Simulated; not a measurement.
Coupled-cluster run, C3H7BSi (`C=CB1C[SiH2]1`).

```yaml
crystal:
  periodic: [false, false, false]
  atoms:
    - {symbol: C, position_ang: [-2.279025, 0.453162, 0.180522]}
    - {symbol: C, position_ang: [-1.370922, -0.517285, 0.324583]}
    - {symbol: B, position_ang: [0.050579, -0.373195, -0.218622]}
    - {symbol: C, position_ang: [1.401260, -0.995582, 0.037493]}
    - {symbol: Si, position_ang: [1.468903, 0.917511, -0.436195]}
    - {symbol: H, position_ang: [-2.022225, 1.376739, -0.329758]}
    - {symbol: H, position_ang: [-3.294828, 0.365202, 0.556261]}
    - {symbol: H, position_ang: [-1.675013, -1.432570, 0.832583]}
    - {symbol: H, position_ang: [2.038002, -1.270732, -0.807628]}
    - {symbol: H, position_ang: [1.636786, -1.590476, 0.918001]}
    - {symbol: H, position_ang: [2.395614, 1.025200, -1.586480]}
    - {symbol: H, position_ang: [1.727869, 1.986827, 0.563241]}
basis:
  gaussian: {orbitals: def2-TZVPP}
correlation: {method: ccsd_t}
```

```sh
$ dft run in.yaml --threads 4 --pin off --events-out ev --progress --plain --max-ram 10444MiB
```

Output of the program, abridged:

```
Functional definition: HF
1533 factors; integrals over basis functions are off by at most 9.0e-4 eV
mean field evaluation 1: about -11730.9158 eV, gradient 3.8e1 eV
mean field evaluation 2: about -11731.1766 eV, gradient 3.8e1 eV
mean field evaluation 4: about -11735.3656 eV, gradient 4.5e0 eV
mean field evaluation 8: about -11735.4459 eV, gradient 2.5e-1 eV
mean field -11735.44629962 eV, -431.2696969398 hartree, gradient 4.5e-6 eV, S^2 0.000000; 0 other end points of the search recorded, 0 dependent functions left out
9 core orbitals not correlated: weight in the atoms' cores, before any rotation towards them, 1.000 or more for the frozen orbitals, at most 0.000 for the correlated occupied ones
reference -11735.44629962 eV, -431.2696969398 hartree; 13, 13 occupied and 242, 242 virtual orbitals, 1533 factors
second order -19.31774657 eV of doubles, -0.00000000 eV of singles
cycle   1  -20.03445690 eV  change   -7.2e-1 eV  update   1.0e-1
cycle   2  -20.58919196 eV  change   -5.5e-1 eV  update   3.2e-2
cycle   3  -20.69309041 eV  change   -1.0e-1 eV  update   1.6e-2
cycle   4  -20.68618883 eV  change    6.9e-3 eV  update   4.9e-3
cycle   5  -20.68584249 eV  change    3.5e-4 eV  update   2.8e-3
cycle   6  -20.68631236 eV  change   -4.7e-4 eV  update   1.2e-3
cycle   7  -20.68604931 eV  change    2.6e-4 eV  update   6.0e-4
cycle   8  -20.68615138 eV  change   -1.0e-4 eV  update   2.3e-4
cycle   9  -20.68618855 eV  change   -3.7e-5 eV  update   9.4e-5
cycle  10  -20.68612706 eV  change    6.1e-5 eV  update   4.3e-5
cycle  11  -20.68615452 eV  change   -2.7e-5 eV  update   2.1e-5
cycle  12  -20.68615846 eV  change   -3.9e-6 eV  update   8.8e-6
perturbative correction -0.98637934 eV, -0.0362487723 hartree
Total energy: -11757.11883742 eV, -432.0661480138 hartree
```

It took 2.4 min on 4 threads of an Arm Neoverse V2 on a shared host, with 6.4 GiB of host memory at the peak.

The correlation energy is -21.673 eV, 4.6 % of it from (T); the T1 diagnostic reads 0.0134.
